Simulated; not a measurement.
Q: Isoelectronic series with 32 electrons, all held in the configuration [Ar] 3d10 4s2 4p2, which need not be the ground one along the series. Calculated with a radial shooting solver on a logarithmic mesh with Libxc functionals: Dirac Kohn-Sham, PBE, spin-unpolarised, spherical densities, finite nucleus; open shells are shared between the two j in proportion to 2j + 1; Fermi nuclear charge, rms radius of each element as measured or else 0.836 A^(1/3) + 0.57 fm. Total energies (hartree) and orbital eigenvalues (eV) (* marks an orbital that is empty in some or all of the ions):

ion    E (hartree)     4d5/2*     4d3/2*      4p3/2      4p1/2      4s1/2      3d5/2
Re43+  -15484.0542  -1933.310  -1956.807  -2113.230  -2220.410  -2319.063  -3845.022
Bi51+  -19623.4377  -2649.971  -2689.824  -2874.226  -3058.328  -3177.587  -5175.906
Pa59+  -24404.9122  -3478.234  -3541.864  -3755.029  -4057.132  -4198.773  -6700.532
Es67+  -29922.3220  -4418.833  -4515.768  -4758.611  -5238.614  -5404.202  -8419.183
Mc83+  -43778.4207  -6640.299  -6842.613  -7147.917  -8296.070  -8503.845  -12438.99

Estimate the row of Bh75+.

A: E (hartree) -36311.8465; 4d5/2* -5472.580; 4d3/2* -5614.799; 4p3/2 -5888.337; 4p1/2 -6634.926; 4s1/2 -6824.487; 3d5/2 -10332.03.

Cost: 6 timed runs behind this took 0.13 s of wall time each, on one thread (processor not recorded).
